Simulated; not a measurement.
All-electron atom: neutral darmstadtium in [Rn] 5f14 6d9 7s1 (a chosen configuration; the ground configuration is not known). All-electron calculation, scalar-relativistic Kohn-Sham, LDA (Slater exchange, Perdew-Wang correlation), spin-polarised, spherical densities, finite nucleus; open shells are filled with parallel spins first (spin-orbit coupling, left out, can overturn this in heavy ions); Fermi nuclear charge, rms radius 6.05 fm (estimated from 0.836 A^(1/3) + 0.57 fm). Program: a radial shooting solver on a logarithmic mesh with Libxc functionals.

Local quantities along the radius. ELF = 1/(1 + alpha^2) is the electron localisation function; alpha = (tau - tau_W)/tau_unif compares the Pauli kinetic energy density with that of the uniform gas (summed over spins); s = |grad rho|/(2 (3 pi^2)^(1/3) rho^(4/3)) is the reduced gradient. tau is taken from the large components.

r (bohr)	ELF	alpha	s
0.0007524	1.000	0.01465	1.087
0.001053	1.000	0.01899	0.9416
0.001462	0.999	0.02572	0.8391
0.002045	0.999	0.03754	0.7706
0.002839	0.997	0.05920	0.7371
0.003973	0.989	0.1058	0.7358
0.005515	0.957	0.2129	0.7625
0.007718	0.806	0.4914	0.7919
0.01071	0.471	1.060	0.7265
0.01499	0.339	1.396	0.4649
0.02081	0.553	0.8986	0.2884
0.02912	0.750	0.5770	0.3485
0.04043	0.629	0.7684	0.4710
0.05657	0.349	1.366	0.3505
0.07853	0.582	0.8479	0.1986
0.1099	0.651	0.7319	0.3748
0.1526	0.336	1.406	0.3034
0.2135	0.653	0.7295	0.2052
0.2963	0.566	0.8764	0.4879
0.4147	0.348	1.370	0.2585
0.5757	0.649	0.7361	0.3139
0.8056	0.465	1.072	0.4801
1.118	0.501	0.9973	0.4936
1.565	0.516	0.9688	0.6305
2.172	0.415	1.188	0.8322
3.04	0.286	1.581	1.316
4.22	0.090	3.180	2.613
5.905	0.007	12.34	6.864
8.197	0.000	97.56	24.09

On this mesh the ELF has minima near r = 0.015, 0.057, 0.15, 0.35, 0.95 bohr, which separate the shells, and maxima near 0.029 (0.75), 0.093 (0.69), 0.25 (0.70), 0.58 (0.65), 1.3 (0.54).

Cost: the run behind this took 0.51 s on one thread of Arm Neoverse N1. The host was shared, so the time is rough.
